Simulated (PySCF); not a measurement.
Isomers of CH11NOSi3, one GFN2-xTB conformer each. Single-point energies are computed at PBE0/pcSseg-1 (PySCF, gas phase, no added dispersion term), electronic only.

Task: Rank them by PBE0/pcSseg-1 energy, lowest first (kcal/mol).
A. `[CH3:1][NH:2][Si@@H:3]([SiH3:4])[SiH2:5][OH:6]` with C1–N2–Si3–Si4 52°, N2–Si3–Si5–O6 173°, Si3–Si5–O6–H -65°
B. `[CH3:1][Si@@H:2]([NH2:3])[SiH2:4][O:5][SiH3:6]` with C1–Si2–N3–H -46° and 173°, C1–Si2–Si4–O5 160°, Si2–Si4–O5–Si6 -49°

Result: B (0.0), A (36.7).

As drawn, the lower has an Si–C bond, which the higher lacks; the higher has an O–H bond, which the lower lacks. GFN2-xTB itself gives, in the same order: 0.0, 45.3. Both levels put the same isomer lowest.

Task: Which frontier levels, dipoles and rotational constants go with these structures?

Result: 
| SMILES | HOMO (eV, PBE0/pcSseg-1) | LUMO (eV) | dipole (D) | A, B, C (MHz) |
| --- | --- | --- | --- | --- |
| C[Si@@H](N)[SiH2]O[SiH3] | -7.10 | -0.40 | 1.44 | 3381, 820.6, 762.0 |
| CN[Si@@H]([SiH3])[SiH2]O | -6.58 | -0.88 | 1.66 | 2096, 1117, 782.7 |

Time and hardware: of two timed runs behind this (PBE0/pcSseg-1 NMR shielding; inputs of 17 atoms), the shorter took 23 s of wall time and the longer 46 s, on one thread of Arm Neoverse N1 or Arm Neoverse V1. The hosts were shared with other jobs, which can slow a run.
